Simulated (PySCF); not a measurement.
**Frontier levels across methods**

C3H8SSi.
Structure used (PBE0-D3(BJ)/def2-SVP), in Å, numbered top down from 1:
```
atom  x, y, z in Å
C1    -1.1526    1.5302    0.5694
C2    -1.1736    0.3060    0.0311
C3    -0.4203   -0.8750    0.5429
Si4    1.1936   -1.1139   -0.4222
S5     2.4604    0.5950   -0.1474
H6    -0.5970    1.7418    1.4889
H7    -1.7038    2.3582    0.1168
H8    -1.7452    0.1500   -0.8928
H9    -1.0098   -1.8023    0.4411
H10   -0.1533   -0.7571    1.6055
H11    1.9695   -2.2789    0.0949
H12    0.8697   -1.3432   -1.8641
H13    1.4679    1.4654   -0.4501
```

Basis pcSseg-1 throughout (PySCF), one geometry. One conformer (not necessarily the lowest) at the PBE0-D3(BJ)/def2-SVP geometry, without solvent, vibrations or thermal averaging.

**Question.** How do the orbital energies, the gap and the dipole change with the method?

**Answer.** 
| method | kind | HOMO (eV) | LUMO (eV) | gap (eV) | μ (D) | SCF cycles |
| --- | --- | --- | --- | --- | --- | --- |
| BLYP | GGA | -5.88 | -0.98 | 4.90 | 1.74 | 14 |
| B97-D | GGA | -6.02 | -1.03 | 5.00 | 1.80 | 14 |
| OPBE | GGA | -6.06 | -1.02 | 5.03 | 1.85 | 14 |
| PBE | GGA | -6.06 | -1.15 | 4.91 | 1.81 | 14 |
| KT3 | GGA | -6.11 | -1.07 | 5.04 | 1.75 | 14 |
| KT2 | GGA | -6.12 | -1.14 | 4.98 | 1.78 | 14 |
| LDA | LDA | -6.17 | -1.38 | 4.79 | 1.86 | 14 |
| BP86 | GGA | -6.17 | -1.24 | 4.93 | 1.82 | 14 |
| B3LYP | global hybrid | -6.99 | -0.36 | 6.64 | 1.82 | 13 |
| B97-2 | global hybrid | -7.00 | -0.20 | 6.80 | 1.88 | 13 |
| PBE0 | global hybrid | -7.25 | -0.16 | 7.08 | 1.90 | 12 |
| mPW1PW91 | global hybrid | -7.27 | -0.17 | 7.10 | 1.89 | 12 |
| BHandHLYP | global hybrid | -8.24 | 0.96 | 9.20 | 1.90 | 12 |
| CAM-B3LYP | range-separated hybrid | -8.53 | 1.01 | 9.53 | 1.87 | 12 |
| wB97X-D | range-separated hybrid | -9.10 | 1.63 | 10.73 | 1.95 | 13 |
| HF | Hartree–Fock | -9.73 | 3.60 | 13.33 | 2.02 | 11 |
| LC-wPBE | range-separated hybrid | -9.93 | 2.12 | 12.04 | 1.98 | 13 |

The HOMO spans 4.05 eV, from BLYP down to LC-wPBE, and the gap runs from 4.79 eV (LDA) to 13.33 eV (HF). Over the methods BLYP (0 %), B97-D (0 %), OPBE (0 %), PBE (0 %), KT3 (0 %), KT2 (0 %), LDA (0 %), BP86 (0 %), B3LYP (20 %), B97-2 (21 %), PBE0 (25 %), mPW1PW91 (25 %), BHandHLYP (50 %), HF (100 %), a straight line through the gap against the share of exact exchange rises by 0.84 eV for each 10 % (correlation coefficient 1.000). The dipole ranges from 1.74 D (BLYP) to 2.02 D (HF). This basis has no diffuse functions.

Time and hardware: 17 timed runs behind this (inputs of 13 atoms) took 5.2 to 21 s of wall time each (median 14 s), on one thread of Arm Neoverse V1. For example: HF/pcSseg-1 NMR shielding, 5.2 s; B97-2/pcSseg-1 NMR shielding, 10 s; LDA/pcSseg-1 NMR shielding, 14 s; B97-D/pcSseg-1 NMR shielding, 16 s; BLYP/pcSseg-1 NMR shielding, 16 s; LC-wPBE/pcSseg-1 NMR shielding, 21 s. The times give a sense of scale, and aren't a controlled comparison. The hosts were shared with other jobs.
